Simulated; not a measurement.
A set of 12 reactions (bond dissociation), with CCSD(T)/CBS values in kJ/mol:

```
                                            reaction     ΔE
`[SiH3]C[SiH2][SbH2]` → `[SbH2]`• + `[SiH2]C[SiH3]`•  271.4
  `CC(C)(C)S(C)(=O)=O` → `C[C](C)C`• + `C[S](=O)=O`•  319.4
      `F[SiH](F)C(F)(F)F` → `F[C](F)F`• + `F[SiH]F`•  385.6
`[OH][Al]([SiH3])[Br]` → `[OH][Al][Br]`• + `[SiH3]`•  312.1
                     `COCCS` → `[CH2]COC`• + `[SH]`•  340.5
`[OH][GeH2][S][GaH2]` → `[GaH2]`• + `[OH][GeH2][S]`•  429.3
`[CH3][In]([CH3])[SH]` → `[CH3]`• + `[CH3][In][SH]`•  288.3
  `C[O][Al]([NH2])[SH]` → `C[O][Al][NH2]`• + `[SH]`•  416.1
      `C[O][Al]([CH3])[Cl]` → `C[O][Al][CH3]`• + Cl•  525.4
  `C[O][Al]([NH2])[SH]` → `[NH2][Al][SH]`• + `C[O]`•  501.7
        `CO[SiH2][SiH2]F` → `F[SiH2]`• + `CO[SiH2]`•  334.5
`C[Si](F)(Cl)[GeH3]` → `[CH3]`• + `F[Si](Cl)[GeH3]`•  403.1
```

Gas-phase electronic energies from the program, PBE0-D4/def2-TZVP geometries. CCSD(T)/CBS adds triple-zeta CCSD(T) − MP2 to the extrapolated MP2 energy (def2 sets, frozen cores). This one scheme is used for every species, atoms too. DFT in def2-TZVPP. B3LYP here is the variant with VWN-RPA as its local correlation; programs differ in this. No spin–orbit coupling; open shells (•) take unrestricted orbitals. Spin–orbit coupling would lower the free atoms: a little for Cl. Elements past krypton have def2 core potentials. For Br, Ga, Ge, In, Sb outer-core shells are correlated without core-valence functions, so the limit isn't a true one: a few kJ/mol of doubt a bond, and 10 to 20 or more in all where bonds break to atoms. Scalar relativity is left out up to krypton. One conformer a species, not always the lowest. Close contacts that the SMILES don't draw, and that count in the energies: Ga···O 2.10 Å in `[OH][GeH2][S][GaH2]`.

**Question.** Give the mean, mean absolute and largest difference (level minus CCSD(T)/CBS, kJ/mol) for: revPBE-D4, BLYP-D4, B97M-V, PBE0-D4, BHLYP-D4, CAM-B3LYP-D4, ωB97X-V, ωB97M-V, revPBE, PBE0, B3LYP, HF/def2-SVP, HF/def2-TZVPP, CCSD(T)/def2-TZVPP. (An estimate is asked.)

**Answer.** The program gave:
| level | mean | mean absolute | largest |
| --- | --- | --- | --- |
| revPBE-D4 | -34.5 | 34.5 | -59.5 |
| BLYP-D4 | -37.9 | 37.9 | -67.6 |
| B97M-V | -12.0 | 13.0 | -29.5 |
| PBE0-D4 | -20.7 | 20.7 | -40.6 |
| BHLYP-D4 | -27.2 | 27.2 | -35.8 |
| CAM-B3LYP-D4 | -22.1 | 22.1 | -36.6 |
| ωB97X-V | -4.4 | 5.7 | -15.7 |
| ωB97M-V | -3.1 | 5.6 | -16.0 |
| revPBE | -55.7 | 55.7 | -108.0 |
| PBE0 | -28.9 | 28.9 | -51.5 |
| B3LYP | -43.6 | 43.6 | -86.4 |
| HF/def2-SVP | -113.9 | 113.9 | -142.4 |
| HF/def2-TZVPP | -118.6 | 118.6 | -143.0 |
| CCSD(T)/def2-TZVPP | -12.5 | 12.5 | -18.3 |

The largest T1 diagnostic in the set is 0.020, for `C[S](=O)=O`• (customary mark 0.045).

CCSD(T)/CBS is a level of theory with its own doubt, and the functionals carry their triple-zeta basis error, so these figures describe this set and don't rank the functionals.

Wall-clock times of runs on species here (2 to 20 atoms): revPBE-D4/def2-TZVPP single point (32 runs), 0.4 to 7.5 s each on 2 to 4 threads, plus one NVIDIA H100 GPU for one of the runs; BHLYP-D4/def2-TZVPP single point (32 runs), 0.35 to 13 s each on 2 to 4 threads, plus one NVIDIA H100 GPU for one of the runs; CAM-B3LYP-D4/def2-TZVPP single point (32 runs), 0.45 to 13 s each on 2 to 4 threads, plus one NVIDIA H100 GPU for one of the runs; wB97X-V/def2-TZVPP single point (32 runs), 1.1 to 25 s each on 2 to 4 threads, plus one NVIDIA H100 GPU for one of the runs; wB97M-V/def2-TZVPP single point (32 runs), 1.4 to 33 s each on 2 to 4 threads, plus one NVIDIA H100 GPU for one of the runs; PBE0-D4/def2-TZVP vibrational analysis (30 runs), 2.1 s to 6.3 min each on 2 to 4 threads. They ran on various AMD EPYC, Arm Neoverse and Intel Xeon processors (where recorded). Some hosts and some GPUs were shared, so the times are rough. The program was a development build.
